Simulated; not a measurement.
Reactions of `[CH3][SnH]([OH])[SH]`.

Calculated with an electronic-structure code (gas phase, PBE0-D4/def2-TZVP geometries, no zero-point term in ΔE). CBS: MP2 limit from def2 TZ/QZ plus the TZ coupled-cluster correction, frozen cores. This one scheme is used for every species. Functionals use def2-TZVPP. def2 core potentials past Kr. For Br, Ga, In, Sn outer-core shells are correlated without core-valence functions, which leaves a few kJ/mol of doubt a bond. Scalar relativity is left out up to krypton. Each species was taken in one conformer, which may not be the lowest. Close contacts that the SMILES don't draw, and that count in the energies: S···Al 2.53 Å in `F[SiH]([AlH2])S`; S···Al 2.49 Å in `O[SiH]([AlH2])S`.

```csv
reaction,ωB97M-V (eV),HF/CBS(def2) (eV),MP2/CBS(def2) (eV),ωB97X-V (eV),CCSD(T)/CBS(def2) (eV)
`[CH3][SnH]([OH])[SH]` + `C[O][In]([F])[SH]` → `C[O][SnH]([CH3])[SH]` + `[OH][In]([F])[SH]`,-0.06,-0.01,-0.07,-0.06,-0.06
`[CH3][SnH]([OH])[SH]` + `[CH3][Sn][F]` → `[CH3][SnH]([CH3])[OH]` + `[F][Sn][SH]`,-0.47,-0.41,-0.51,-0.46,-0.49
`[CH3][SnH]([OH])[SH]` + `[OH][AlH][CH2]F` → `[OH][SnH2][SH]` + `C[O][AlH][CH2]F`,0.97,0.81,1.19,0.92,1.08
`[CH3][SnH]([OH])[SH]` + `C[SiH2][SiH2][AlH2]` → `[CH3][SnH]([OH])[AlH2]` + `C[SiH2][SiH2]S`,-0.09,-0.08,-0.10,-0.05,-0.06
`[CH3][SnH]([OH])[SH]` + `CB[SiH2]N` → `[CH3][SnH]([NH2])[OH]` + `CB[SiH2]S`,0.51,0.62,0.50,0.49,0.49
`[CH3][SnH]([OH])[SH]` + `[OH][Ga]([Cl])[Br]` → `[CH3][SnH]([OH])[Br]` + `[OH][Ga]([SH])[Cl]`,-0.17,-0.17,-0.18,-0.17,-0.18
`[CH3][SnH]([OH])[SH]` + `C=[N][AlH][SH]` → `C=[N][SnH]([CH3])[OH]` + `[SH][AlH][SH]`,0.31,0.40,0.27,0.29,0.26
`[CH3][SnH]([OH])[SH]` + `F[SiH]([AlH2])S` → `[CH3][SnH]([F])[SH]` + `O[SiH]([AlH2])S`,-0.05,-0.05,0.00,-0.06,-0.01
`[CH3][SnH]([OH])[SH]` + `OC1(O)BC1` → `COC1(O)BC1` + `[OH][SnH2][SH]`,0.80,0.69,0.97,0.76,0.88
`[CH3][SnH]([OH])[SH]` + `NC1=C(F)C1` → `[NH2][SnH]([OH])[SH]` + `CC1=C(F)C1`,-0.35,-0.43,-0.39,-0.34,-0.39
```

Largest T1 diagnostic: 0.016, for `[F][Sn][SH]`.

Wall-clock times of runs on species here (4 to 13 atoms): PBE0-D4/def2-TZVPP single point (30 runs), 0.5 to 6 s each on 2 to 4 threads, plus one NVIDIA H100 GPU for one of the runs; PBE0-D4/def2-TZVP vibrational analysis (21 runs), 10 s to 3.1 min each on 2 to 4 threads. They ran on various AMD EPYC, Arm Neoverse and Intel Xeon processors (where recorded). Some hosts and some GPUs were shared with other jobs. The program was a development build.
